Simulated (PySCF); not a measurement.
Electric field gradients and quadrupole coupling constants

C6H8N2S.
Geometry (GFN2-xTB, Å), atoms numbered from 1 in this order:
```xyz
17
C6H8N2S angstrom
C      3.381   -0.744    0.086
C      2.014   -0.250   -0.179
N      1.662    0.431   -1.206
N      0.381    0.772   -1.229
C     -0.296    0.362   -0.216
C     -1.716    0.615   -0.024
C     -2.264    0.815    1.367
C     -2.586   -0.434    0.622
S      0.681   -0.550    0.932
H      3.755   -0.333    1.023
H      4.031   -0.440   -0.729
H      3.383   -1.830    0.167
H     -2.137    1.204   -0.829
H     -1.568    0.754    2.190
H     -3.036    1.557    1.498
H     -3.583   -0.566    0.232
H     -2.109   -1.352    0.934
```

Field gradients from the PBE0/pcSseg-1 density (PySCF, non-relativistic), principal values in atomic units, ordered |Vxx| ≤ |Vyy| ≤ |Vzz|:

```json
{"atom": "N3", "Vxx": "0.4360", "Vyy": "0.6342", "Vzz": "-1.0702"}
{"atom": "N4", "Vxx": "0.3796", "Vyy": "0.6617", "Vzz": "-1.0413"}
{"atom": "S9", "Vxx": "-0.1464", "Vyy": "-1.4480", "Vzz": "1.5943"}
```

Task: Find the asymmetry η = (Vxx − Vyy)/Vzz and the couplings χ = eQV/h (234.96 MHz × Q in barn × V in au), with Q(14N) = 0.02044 b, Q(33S) = −0.0678 b.

Result: 
```json
{"atom": "N3", "environment": "pyridine-type nitrogen", "nucleus": "14N", "η": "0.19", "χzz (MHz)": "-5.14", "χxx (MHz)": "2.09", "χyy (MHz)": "3.05"}
{"atom": "N4", "environment": "pyridine-type nitrogen", "nucleus": "14N", "η": "0.27", "χzz (MHz)": "-5.00", "χxx (MHz)": "1.82", "χyy (MHz)": "3.18"}
{"atom": "S9", "environment": "thiophene-type sulfur", "nucleus": "33S", "η": "0.82", "χzz (MHz)": "-25.40", "χxx (MHz)": "2.33", "χyy (MHz)": "23.07"}
```

The tensor is traceless: Vxx + Vyy + Vzz = 0.

Task: What is Vzz at N3 in SI units (1 au = 9.71736 × 10²¹ V/m²)?

Result: -1.0702 au = -10.399 × 10²¹ V/m².

Task: And the gradient at the other heavy atoms, for which no coupling is worked out here?

Result: 
```csv
atom,environment,Vzz (au),η
C1,benzylic-type carbon,0.120,0.42
C2,substituted aromatic carbon,-0.317,0.13
C5,substituted aromatic carbon,-0.329,0.04
C6,benzylic-type carbon,0.187,0.47
C7,three-membered-ring carbon,0.194,0.12
C8,three-membered-ring carbon,0.194,0.13
```

Task: What couplings would deuterons (Q(2H) = 0.00286 b) have in place of the hydrogens, at this geometry?

Result: 
```csv
atom,bonded to,bond length (Å),Vzz (au),η,χzz (kHz)
H10,C1,1.089,0.3085,0.04,207
H11,C1,1.086,0.3123,0.02,210
H12,C1,1.089,0.3087,0.04,207
H13,C6,1.082,0.3192,0.09,214
H14,C7,1.080,0.3274,0.08,220
H15,C7,1.079,0.3321,0.07,223
H16,C8,1.079,0.3320,0.07,223
H17,C8,1.080,0.3274,0.08,220
```

One conformer (not necessarily the lowest) at the GFN2-xTB geometry, without solvent, vibrations or thermal averaging. GFN2-xTB bond lengths can be off by several hundredths of an ångström, more for odd bonds, and the gradients follow them. These gradients aren't converged with respect to the basis.

The PBE0/pcSseg-1 NMR shielding run behind this (17 atoms in its input) took 35 s of wall time on one thread of Arm Neoverse V2, with a peak memory of 0.87 GiB. The host was shared with other jobs.
